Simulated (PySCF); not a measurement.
## A ladder of Hamiltonians for Th⁸⁶⁺ (thorium, charge +86)

Occupied: 1s1/2, 2s1/2. Hartree-Fock calculated with PySCF 2.14 in an uncontracted even-tempered set (15 s from 28 bohr⁻², ratio 2.7; 13 p from 33 bohr⁻², ratio 2.7), Gaussian nucleus throughout. NR is non-relativistic, sf-X2C the spin-free one-electron X2C Hamiltonian, X2C adds the bare one-electron spin-orbit term, X2C-SNSO screens it by Boettger's factors, DC is four-component Dirac-Coulomb, and the Gaunt and Breit terms are added at first order (total energies over the DC spinors, levels after relaxing the spinors in that mean field). QED terms are absent. Levels marked empty are virtual spinors of this ion.

| Hamiltonian | E (hartree) | E − E(DC) (hartree) | CPU seconds |
| --- | --- | --- | --- |
| NR | -9983.1147 | 1449.1208 | 0.14 |
| sf-X2C | -11424.4413 | 7.7941 | 0.08 |
| X2C | -11424.4413 | 7.7941 | 0.08 |
| X2C-SNSO | -11424.4413 | 7.7941 | 0.08 |
| DC | -11432.2355 | 0.0000 | 1.8 |
| DC+Gaunt | -11418.0960 | 14.1395 | 3.3 |
| DC+Breit | -11418.4249 | 13.8106 | 24 |

```csv
level (eV),NR,sf-X2C,X2C,X2C-SNSO,DC,DC+Gaunt,DC+Breit
1s1/2,-107707.6,-122251.4,-122251.4,-122251.4,-122435.8,-122098.1,-122102.4
2s1/2,-26218.1,-30731.8,-30731.8,-30731.8,-30757.1,-30714.1,-30718.5
2p1/2 (empty),-25704.4,-27279.9,-30086.5,-30005.1,-30038.4,-29961.0,-29970.2
2p3/2 (empty),-25704.4,-27279.9,-26293.8,-26313.7,-26318.9,-26281.0,-26290.4
3s1/2 (empty),-11355.9,-12891.8,-12891.8,-12891.8,-12898.7,-12886.8,-12888.6
```

```json
{"interval (eV)": "2p3/2 − 2p1/2", "X2C": "3793", "X2C-SNSO": "3691", "DC": "3719", "DC+Gaunt": "3680", "DC+Breit": "3680"}
```

Weight of the small component: 1s1/2 0.122, 2s1/2 0.0304, 2p1/2 0.0301, 2p3/2 0.0263, 3s1/2 0.0128.

Koopmans' value for the highest occupied level at DC+Breit: 30718.5 eV, against an ionisation energy of 30680 ± 240 eV (theoretical estimate listed by NIST; NIST Atomic Spectra Database, ionization energies); the former lacks relaxation, correlation, QED and recoil.

The whole ladder took 30 s of wall time on 1 thread of Intel(R) Xeon(R) 6975P-C (shared host), launched as `OMP_NUM_THREADS=1 python relrun2.py TASK.json OUT` (a driver that calls PySCF for each Hamiltonian).

Dirac-Coulomb iterations, started from the X2C spinors:

```
with_ssss True, with_gaunt False, with_breit False
light speed = 137.03599967994
init E= -11236.956387964
cycle= 1 E= -11432.2349698219  delta_E= -195  |g|= 5.11  |ddm|= 0.191
cycle= 2 E= -11432.2354890704  delta_E= -0.000519  |g|= 0.009  |ddm|= 0.00112
cycle= 3 E= -11432.2354890771  delta_E= -6.67e-09  |g|= 1.85e-05  |ddm|= 9.47e-06
```
